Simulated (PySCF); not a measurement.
FK, charge +1, doublet, at the geometry of the source list (a state made from the parent by changing its charge; the spin is typed, not shown lowest).

The PySCF input:
```python
from pyscf import gto, scf, dft

mol = gto.M(
    atom='''
K    -0.539800   -0.445200   -0.729200
F     0.539800    0.445200    0.729200
''',
    basis='3-21g',
    charge=1,
    spin=1,
    verbose=4,
)

mf = dft.UKS(mol)
mf.xc = 'tpss'
mf.kernel()
```

Problem. What nuclear repulsion energy does TPSS/3-21G in PySCF give?

Solution. 44.7699 Eh

Problem. Estimate the HOMO energy that TPSS/3-21G returns for this input.

Solution. -15.48 eV

Problem. What is the computed number of basis functions (TPSS/3-21G)?

Solution. 26

Problem. Give the total energy at the level TPSS/3-21G.

Solution. -695.9019 Eh

These values belong to the state on which the SCF converged, which isn't shown to be the lowest.
